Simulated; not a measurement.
Md+, configuration [Rn] 5f13 6d1 (not the ground configuration).

Calculated with a radial shooting solver on a logarithmic mesh with Libxc functionals: scalar-relativistic Kohn-Sham, PBE, spin-polarised, spherical densities, point nucleus; open shells are filled with parallel spins first (spin-orbit coupling, left out, can overturn this in heavy ions).

Energy parts (hartree):
total: -35653.6346
kinetic: 44093.3023
electron-nucleus: -92250.3508
Hartree: 13064.8251
exchange-correlation: -561.4113

Orbitals (lengths in bohr, moments of r in powers of bohr):
| orbital | occ. | eigenvalue (hartree) | <1/r> |
|---|---|---|---|
| 1s down | 1 | -5391.086 | 148.2 |
| 1s up | 1 | -5391.086 | 148.2 |
| 2s up | 1 | -1046.121 | 34.91 |
| 2s down | 1 | -1046.120 | 34.91 |
| 2p up | 3 | -834.2281 | 27.27 |
| 2p down | 3 | -834.2276 | 27.27 |
| 3s up | 1 | -271.8031 | 12.70 |
| 3s down | 1 | -271.7978 | 12.70 |
| 3p up | 3 | -214.3008 | 10.60 |
| 3p down | 3 | -214.2952 | 10.60 |
| 3d up | 5 | -172.0473 | 9.712 |
| 3d down | 5 | -172.0427 | 9.712 |
| 4s up | 1 | -72.95440 | 5.563 |
| 4s down | 1 | -72.95088 | 5.563 |
| 4p up | 3 | -54.28113 | 4.740 |
| 4p down | 3 | -54.27826 | 4.740 |
| 4d up | 5 | -38.17840 | 4.272 |
| 4d down | 5 | -38.17513 | 4.272 |
| 4f up | 7 | -21.99893 | 3.933 |
| 4f down | 7 | -21.99378 | 3.933 |
| 5s up | 1 | -16.96345 | 2.578 |
| 5s down | 1 | -16.94773 | 2.579 |
| 5p up | 3 | -10.97053 | 2.176 |
| 5p down | 3 | -10.95080 | 2.177 |
| 5d up | 5 | -5.43440 | 1.829 |
| 5d down | 5 | -5.41201 | 1.829 |
| 6s up | 1 | -2.51284 | 1.084 |
| 6s down | 1 | -2.48973 | 1.084 |
| 6p up | 3 | -1.16438 | 0.8135 |
| 6p down | 3 | -1.14027 | 0.8146 |
| 5f up | 7 | -0.43287 | 1.244 |
| 5f down | 6 | -0.40855 | 1.245 |
| 6d up | 1 | -0.21844 | 0.4122 |
| 6d down | 0 | -0.19026 | 0.4168 |

The highest occupied level is 6d up at -5.944 eV. Spin moment in Bohr magnetons: 2. Summed over all electrons, <r^2> = 64.74 bohr^2, which gives a Langevin (diamagnetic) susceptibility term of -51.3 x 10^-6 cm^3/mol. The density falls to 0.001 e/bohr^3 at r = 4.09 bohr.

Timing: the calculation behind this took 0.46 s of wall time on one thread (processor not recorded).
